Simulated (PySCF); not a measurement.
C$_{3}$H$_{5}$, doublet, geometry from GFN2-xTB; PySCF with B3LYP/STO-3G.

A correct input:

The PySCF input:
```python
from pyscf import gto, scf, dft

mol = gto.Mole()
mol.atom = '''
    C     1.276683    0.368529   -0.151043
    C     0.232197   -0.252680    0.284580
    C    -1.180201   -0.022669   -0.170766
    H     2.329169    0.386642    0.003296
    H     0.308509   -1.031650    1.057370
    H    -1.593924   -0.944031   -0.579060
    H    -1.217135    0.751112   -0.932056
    H    -1.798696    0.278851    0.673821
'''
mol.basis = 'sto-3g'
mol.charge = 0
mol.spin = 1
mol.verbose = 5
mol.build()

mf = dft.UKS(mol)
mf.xc = 'b3lyp'
mf.kernel()
```

It converges to -115.77634 Eh.

Edit:
```diff
 mol.spin = 1
+mol.max_memory = 4
 mol.build()
```

Task: What happens when this is run?

Result: max_memory was typed in GB, but PySCF reads MB. The program accepts it and gives the same energy as the correct input, -115.77634 Eh, so here the slip does no harm.

Edit:
```diff
 '''
-mol.basis = 'sto-3g'
+mol.basis = 'stoo-3g'
 mol.charge = 0
```

Task: What does the program do after this edit?

Result: The basis name is misspelt as stoo-3g. The program stops before any SCF cycle: `pyscf.lib.exceptions.BasisNotFoundError: stoo-3g`.

Edit:
```diff
-mf = dft.UKS(mol)
+mf = dft.RKS(mol)
 mf.xc = 'b3lyp'
```

Task: Predict the outcome of the edited job.

Result: A restricted method was typed for an open shell. The run ends without an error, but with the result of another method (restricted open-shell): -115.77503 Eh against -115.77634 Eh for the correct input (0.82 kcal/mol). Signs: <S^2> 0.75 in place of 0.77.

Edit:
```diff
 mol.atom = '''
-    C     1.276683    0.368529   -0.151043
-    C     0.232197   -0.252680    0.284580
-    C    -1.180201   -0.022669   -0.170766
-    H     2.329169    0.386642    0.003296
-    H     0.308509   -1.031650    1.057370
-    H    -1.593924   -0.944031   -0.579060
-    H    -1.217135    0.751112   -0.932056
-    H    -1.798696    0.278851    0.673821
+C     1.27668310    0.36852878   -0.15104288
+C     0.23219705   -0.25268018    0.28458034
+C    -1.18020056   -0.02266933   -0.17076605
+H     1.43455592    0.37124580   -0.12789203
+H     0.30850896   -1.03164961    1.05737034
+H    -1.59392448   -0.94403075   -0.57906005
+H    -1.21713451    0.75111155   -0.93205579
+H    -1.79869600    0.27885092    0.67382098
 '''
```

Task: Predict the outcome of the edited job.

Result: Atom 4 was placed far too close to atom 1. The run ends without an error, but with the wrong result: -105.37025 Eh against -115.77634 Eh for the correct input (10.41 Eh). Signs: nuclear repulsion 82.95 Eh in place of 64.77 Eh; <S^2> 0.76 in place of 0.77.
